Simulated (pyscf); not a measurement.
O=Nb(OH)(OH)–OH → O=Nb(OH)(OH)–OH (hydrogen shift; singlet surface; H–O broken, H–O formed). Optimised with ωB97X-D3(BJ)/def2-SVP in PySCF. Energies in kcal/mol from the reactant's lowest minimum found.

```csv
level,barrier,reaction energy
ωB97X-D3(BJ)/def2-TZVP,…,0.0
PBE/def2-TZVP,42.7,0.0
B3LYP-D3(BJ)/def2-TZVP,48.7,0.0
PBE0-D3(BJ)/def2-TZVP,46.8,0.0
M06-2X/def2-TZVP,50.0,0.0
ωB97M-D3(BJ)/def2-TZVP,…,0.0
```

Q: Some entries are withheld; supply them.

A: 
- ωB97X-D3(BJ)/def2-TZVP, barrier: 49.9
- ωB97M-D3(BJ)/def2-TZVP, barrier: 49.7

The functionals in the table span 7.2 kcal/mol in this barrier, from PBE to M06-2X. At the saddle there is also a short H–Nb contact that neither side keeps, as the hydrogen passes between two oxygens bound to the same niobium; the contact alone doesn't show that niobium assists the step. One saddle was located; it need not be the lowest between these sides. Elements past Kr carry the def2 core potentials, without spin-orbit coupling.
